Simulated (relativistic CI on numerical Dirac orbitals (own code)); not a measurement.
**Radial parameters of Cn XLI**

Computed by Dirac-Coulomb-Breit CI, KLI orbitals optimised for each configuration, model QED (radiative potential, 1s self-energy scaled to tabulated hydrogen-like ionisation energies up to Z = 110 and extrapolated), unscaled Slater integrals (own radial code, finite nucleus).

Slater integrals F^k, G^k are unscaled and averaged over j, outside the closed core [Kr] 4d10 4f14; ζ comes from projecting the Hamiltonian with its Breit term on Σ l·s of the shell.

- 5s²5p⁶5d⁴: F^2(5d,5d) = 198180, F^4(5d,5d) = 137480, ζ(5d) = 129280 cm⁻¹; <r>(5d) = 0.5204, <r^2>(5d) = 0.305 (bohr units).
- 5s²5p⁶5d³5f: F^2(5d,5d) = 198160, F^4(5d,5d) = 137470, ζ(5d) = 129490, F^2(5d,5f) = 191260, F^4(5d,5f) = 131360, G^1(5d,5f) = 234530, G^3(5d,5f) = 152180, G^5(5d,5f) = 112030, ζ(5f) = 24372 cm⁻¹; <r>(5d) = 0.5204, <r^2>(5d) = 0.3049, <r>(5f) = 0.5421, <r^2>(5f) = 0.3334 (bohr units).
- 5s²5p⁵5d⁵: ζ(5p) = 1.3439e+06, F^2(5d,5d) = 198250, F^4(5d,5d) = 137530, F^2(5p,5d) = 203550, G^1(5p,5d) = 248210, G^3(5p,5d) = 159200, ζ(5d) = 129740 cm⁻¹; <r>(5p) = 0.4794, <r^2>(5p) = 0.2584, <r>(5d) = 0.5202, <r^2>(5d) = 0.3047 (bohr units).

Problem. Give the Racah parameters of the d shell in 5s²5p⁶5d⁴.

Solution. B = F²/49 − 5F⁴/441 = 2486 cm⁻¹ and C = 35F⁴/441 = 10911 cm⁻¹.

Averages of the first 10 configurations, taken without configuration mixing, which lowers the lowest level and can move excited configurations by several eV; other configurations of the list can lie among them:

| Configuration | Parity | States | Average energy above the lowest level (eV) |
| --- | --- | --- | --- |
| 5s²5p⁶5d⁴ | even | 210 | 98.7 |
| 5s²5p⁶5d³5f | odd | 1680 | 333.5 |
| 5s²5p⁵5d⁵ | odd | 1512 | 380.5 |
| 5s²5p⁶5d³5g | even | 2160 | 549.6 |
| 5s²5p⁶5d³6s | even | 240 | 395.3 |
| 5s5p⁶5d⁵ | even | 504 | 667.5 |
| 5s²5p⁶5d²5f6s | odd | 1260 | 631.3 |
| 5s²5p⁶5d³6p | odd | 720 | 523.7 |
| 5s5p⁶5d⁴5f | odd | 5880 | 900.9 |
| 5s²5p⁶5d²6s6p | odd | 540 | 821.8 |

The calculation behind this took 2.1 s on one thread of Intel Xeon Platinum 8488C (Sapphire Rapids). The host was shared with other jobs.
